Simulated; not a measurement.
The molybdenum ion Mo18+, 24 electrons, occupied as [Ar] 3d6 (the NIST ground configuration).

Calculated with a radial shooting solver on a logarithmic mesh with Libxc functionals: scalar-relativistic Kohn-Sham, r2SCAN, spin-polarised, spherical densities, finite nucleus; open shells are filled with parallel spins first (spin-orbit coupling, left out, can overturn this in heavy ions); meta-GGA in the generalised Kohn-Sham scheme; Fermi nuclear charge, rms radius 4.4091 fm.

Energy parts (eV):
part                       energy
total                 -105838.385
kinetic                109274.002
electron-nucleus      -241184.584
Hartree                 28943.654
exchange-correlation    -2871.458

Orbitals (lengths in bohr, moments of r in powers of bohr):
1s up: occ. 1; eigenvalue (eV) -20445.59; <r^2> 0.001670
1s down: occ. 1; eigenvalue (eV) -20445.59; <r^2> 0.001670
2s up: occ. 1; eigenvalue (eV) -3394.685; <r^2> 0.02768
2s down: occ. 1; eigenvalue (eV) -3383.699; <r^2> 0.02756
2p up: occ. 3; eigenvalue (eV) -3094.463; <r^2> 0.02181
2p down: occ. 3; eigenvalue (eV) -3086.335; <r^2> 0.02169
3s up: occ. 1; eigenvalue (eV) -998.1003; <r^2> 0.1893
3s down: occ. 1; eigenvalue (eV) -985.4499; <r^2> 0.1912
3p up: occ. 3; eigenvalue (eV) -898.6411; <r^2> 0.1881
3p down: occ. 3; eigenvalue (eV) -885.3528; <r^2> 0.1904
3d up: occ. 5; eigenvalue (eV) -745.3112; <r^2> 0.1634
3d down: occ. 1; eigenvalue (eV) -729.3047; <r^2> 0.1666

The highest occupied level is 3d down at -729.30 eV. The electron density at the nucleus is 9.259e+04 e/bohr^3 (large components only). The spin density at the nucleus is -4.35 e/bohr^3 (1s -0.10, 2s -21.64, 3s 17.39). Summed over all electrons, <r^2> = 2.688 bohr^2, which gives a Langevin (diamagnetic) susceptibility term of -2.13 x 10^-6 cm^3/mol. For comparison, the ionisation energy in NIST's Atomic Spectra Database is 758 eV (theoretical). In exact Kohn-Sham theory the highest level is minus the ionisation energy, but local and semilocal functionals leave it too shallow, through self-interaction and a potential that decays too fast; potentials with the right tail come closer.

The run behind this needed 0.16 s of wall time on one thread (processor not recorded).
